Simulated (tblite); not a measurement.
Here is a computed GFN2-xTB geometry (Å):
```
atom  x, y, z in Å
C1     1.326   -0.602    1.007
C2     1.152    0.312   -0.185
C3     1.890    1.527   -0.089
N4     2.470    2.512   -0.015
C5     0.982   -0.260   -1.567
C6    -0.179    0.419   -0.907
Si7   -1.702   -0.542   -0.330
P8    -2.101   -0.025    1.812
H9     2.384   -0.807    1.175
H10    0.919   -0.139    1.906
H11    0.810   -1.544    0.837
H12    1.472    0.233   -2.395
H13    0.967   -1.337   -1.649
H14   -0.396    1.412   -1.287
H15   -2.785   -0.196   -1.259
H16   -1.467   -1.990   -0.395
H17   -3.456   -0.293    1.752
H18   -2.296    1.327    1.577
```

Charge 0, singlet.

**Question.** Read off the bonds between heavy atoms and their formal orders.

**Answer.** C1–C2 1.51 Å (single); C2–C3 1.42 Å (single); C3–N4 1.15 Å (triple); C2–C5 1.51 Å (single); C5–C6 1.50 Å (single); C6–Si7 1.89 Å (single); Si7–P8 2.24 Å (single); C2–C6 1.52 Å (single). Bonds to hydrogen (Å): C1–H9 1.09; C1–H10 1.09; C1–H11 1.09; C5–H12 1.08; C5–H13 1.08; C6–H14 1.09; Si7–H15 1.47; Si7–H16 1.47; P8–H17 1.38; P8–H18 1.39.

**Question.** Give the structure as a SMILES string.

**Answer.** `C[C@@]1(C#N)C[C@H]1[SiH2]P`, C5H10NPSi. Among its features: nitrile, Si–H bond, C–Si bond and cyclopropane ring.

**Question.** What is the point group of this geometry?

**Answer.** C1 (no symmetry element, even within 0.4 Å).

**Question.** Which rings does it hold (smallest set)?

**Answer.** C2–C5–C6 (3 members).

**Question.** Describe the place of each heavy atom.

**Answer.** C1: methyl carbon; C2: sp3 carbon next to a nitrile; C3: nitrile carbon; N4: nitrile nitrogen; C5: three-membered-ring carbon; C6: sp3 carbon bound to silicon; Si7: SiH2 silicon; P8: three-coordinate phosphorus.

**Question.** What is the arrangement about P8?

**Answer.** It has 3 neighbours (Si7, H17, H18) and is pyramidal (angles 95.1°, 95.0° and 92.5°, sum 282.6°, 0.84 Å off the plane of its three neighbours).

**Question.** What is the arrangement about C3?

**Answer.** It has 2 neighbours (C2, N4) and is linear (angle 179.2°).

Cost: the GFN2-xTB geometry optimisation behind this (18 atoms in its input) took 4 s on one thread of Intel Xeon at 2.5 GHz, with a peak memory of 0.18 GiB. The host was shared with other jobs, which can slow a run.
